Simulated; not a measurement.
Values are calculated unless marked as measured or tabulated.
Pa XXII, 70 electrons, occupied as [Xe] 4f14 5d2. Level of theory: scalar-relativistic Kohn-Sham, BLYP, spin-polarised, spherical densities, finite nucleus; open shells are filled with parallel spins first (spin-orbit coupling, left out, can overturn this in heavy ions); Fermi nuclear charge, rms radius 5.6995 fm (a radial shooting solver on a logarithmic mesh with Libxc functionals).

Normalised radial functions P(r) = r R(r), r in bohr:

r	5d up
0.002097	0.0002
0.002731	0.0004
0.003585	0.0008
0.004668	0.0017
0.006127	0.0034
0.007978	0.0067
0.01039	0.0132
0.01363	0.0258
0.01775	0.0484
0.0233	0.0895
0.03035	0.1550
0.03951	0.2523
0.05186	0.3815
0.06753	0.5049
0.08864	0.5571
0.1154	0.4361
0.1503	0.0845
0.1973	-0.4263
0.2569	-0.7715
0.3372	-0.6143
0.4391	0.0903
0.5717	0.9381
0.7504	1.3486
0.9771	1.0720
1.283	0.4938
1.67	0.1290
2.175	0.0160

5d up: eigenvalue -500.15 eV, 2 radial nodes at r = 0.158, 0.427 bohr, <r> = 0.792 bohr, 90 % of the charge inside 1.12 bohr.

Run time: the calculation behind this took 0.26 s on one thread (processor not recorded).
